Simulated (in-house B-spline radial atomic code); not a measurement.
**Mt⁸⁺: [Rn] 5f14 6d1**

Method: Dirac-Kohn-Sham BHandHLYP, spherical fractional occupations, Fermi nucleus of rms radius 6.01962 fm. Calculated with an all-electron radial atomic-structure program (B-spline basis).

Z_r = [3n² - l(l+1)]/(2<r>); Z_e = n√(-2ε); the last column is Slater's effective charge. Values are occupation-weighted means over j. An effective charge above Z reflects the relativistic contraction of the inner shells.

```json
{"shell": "1s", "electrons": "2", "ε (eV)": "-178410", "<r> (bohr)": "0.01034", "Z_r": "145.02", "Z_e": "114.51", "Slater": "108.70"}
{"shell": "2s", "electrons": "2", "ε (eV)": "-35965", "<r> (bohr)": "0.04244", "Z_r": "141.36", "Z_e": "102.83", "Slater": "104.85"}
{"shell": "2p", "electrons": "6", "ε (eV)": "-28764", "<r> (bohr)": "0.04178", "Z_r": "119.68", "Z_e": "91.96", "Slater": "104.85"}
{"shell": "3s", "electrons": "2", "ε (eV)": "-9688", "<r> (bohr)": "0.112", "Z_r": "120.49", "Z_e": "80.05", "Slater": "97.75"}
{"shell": "3p", "electrons": "6", "ε (eV)": "-7713.8", "<r> (bohr)": "0.1191", "Z_r": "104.95", "Z_e": "71.43", "Slater": "97.75"}
{"shell": "3d", "electrons": "10", "ε (eV)": "-5984.9", "<r> (bohr)": "0.112", "Z_r": "93.73", "Z_e": "62.92", "Slater": "87.85"}
{"shell": "4s", "electrons": "2", "ε (eV)": "-2823.3", "<r> (bohr)": "0.2407", "Z_r": "99.72", "Z_e": "57.62", "Slater": "81.25"}
{"shell": "4p", "electrons": "6", "ε (eV)": "-2168.5", "<r> (bohr)": "0.2642", "Z_r": "87.04", "Z_e": "50.50", "Slater": "81.25"}
{"shell": "4d", "electrons": "10", "ε (eV)": "-1532.5", "<r> (bohr)": "0.2768", "Z_r": "75.86", "Z_e": "42.45", "Slater": "69.85"}
{"shell": "4f", "electrons": "14", "ε (eV)": "-998.6", "<r> (bohr)": "0.2642", "Z_r": "68.13", "Z_e": "34.27", "Slater": "58.45"}
{"shell": "5s", "electrons": "2", "ε (eV)": "-798.48", "<r> (bohr)": "0.4808", "Z_r": "78.00", "Z_e": "38.30", "Slater": "51.35"}
{"shell": "5p", "electrons": "6", "ε (eV)": "-578.25", "<r> (bohr)": "0.5456", "Z_r": "66.90", "Z_e": "32.60", "Slater": "51.35"}
{"shell": "5d", "electrons": "10", "ε (eV)": "-353.5", "<r> (bohr)": "0.6269", "Z_r": "55.03", "Z_e": "25.49", "Slater": "37.85"}
{"shell": "6s", "electrons": "2", "ε (eV)": "-226.26", "<r> (bohr)": "0.9921", "Z_r": "54.43", "Z_e": "24.47", "Slater": "19.35"}
{"shell": "5f", "electrons": "14", "ε (eV)": "-163.7", "<r> (bohr)": "0.7651", "Z_r": "41.17", "Z_e": "17.34", "Slater": "26.45"}
{"shell": "6p", "electrons": "6", "ε (eV)": "-163.46", "<r> (bohr)": "1.185", "Z_r": "44.72", "Z_e": "20.80", "Slater": "19.35"}
{"shell": "6d", "electrons": "1", "ε (eV)": "-97.428", "<r> (bohr)": "1.547", "Z_r": "32.96", "Z_e": "16.06", "Slater": "9.00"}
```

The least bound orbital is 6d5/2 at -96 eV, and it is also the most diffuse (<r> = 1.572 bohr).

Spin-orbit splittings of the orbital energies (j = l + 1/2 above j = l - 1/2 when positive): 2p 9300 eV, 3p 2242 eV, 3d 395.3 eV, 4p 634.7 eV, 4d 105.8 eV, 4f 30.56 eV, 5p 176.6 eV, 5d 25.73 eV, 5f 5.086 eV, 6p 38.03 eV, 6d 3.562 eV.

For the 1s electron the small component carries 19.2 % of the norm, the zero-frequency Breit interaction raises the level by 947.9 eV, self-energy by 734.3 eV, and vacuum polarisation lowers it by 244.2 eV.

The density falls to 0.001 bohr⁻³ at 2.754 bohr; Σ<r²> = 33.725 bohr² gives, by the non-relativistic formula and without the paramagnetism of open shells, a Langevin diamagnetic susceptibility of -26.71×10⁻⁶ cm³/mol.

Caution: exact exchange at fractional occupations of open shells leaves self-interaction of up to several eV.

Cost: the run behind this took 3.1 s (wall time) on one thread (processor not recorded).
